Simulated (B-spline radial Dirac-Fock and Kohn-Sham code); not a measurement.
# Np: scattering cross sections and density moments

System: atomic neptunium, configuration 1s2 2s2 2p6 3s2 3p6 3d10 4s2 4p6 4d10 4f14 5s2 5p6 5d10 5f4 6s2 6p6 6d2 7s1 (not the ground configuration).

Method: Dirac-Fock densities. Computed with a radial atomic solver.

```
Sum of ⟨r⟩                          : 58.74 bohr
Sum of ⟨r²⟩                         : 103.7 bohr²
Sum of ⟨1/r⟩                        : 802.08 per bohr
Langevin diamagnetic susceptibility : -82.2 × 10⁻⁶ cm³/mol
Lamb shielding (α²/3)Σ⟨1/r⟩         : 14240 ppm
```

Coherent scattering is the Thomson cross section weighted by f₀², without anomalous dispersion; incoherent scattering is Klein-Nishina weighted by S. The Lamb formula is the non-relativistic shielding expression. Electron correlation is left out.

| hν (keV) | coherent (b) | incoherent (b) | incoherent per electron (b) |
| --- | --- | --- | --- |
| 1 | 5492 | 1.661 | 0.0179 |
| 2 | 4986 | 4.068 | 0.0437 |
| 10 | 2224 | 17.52 | 0.188 |
| 20 | 1091 | 26.39 | 0.284 |
| 30 | 643.3 | 31.21 | 0.336 |
| 50 | 312.1 | 36.09 | 0.388 |
| 200 | 30.73 | 34.64 | 0.373 |
| 500 | 5.721 | 26.11 | 0.281 |

Incoherent scattering overtakes coherent scattering between 50 and 200 keV.
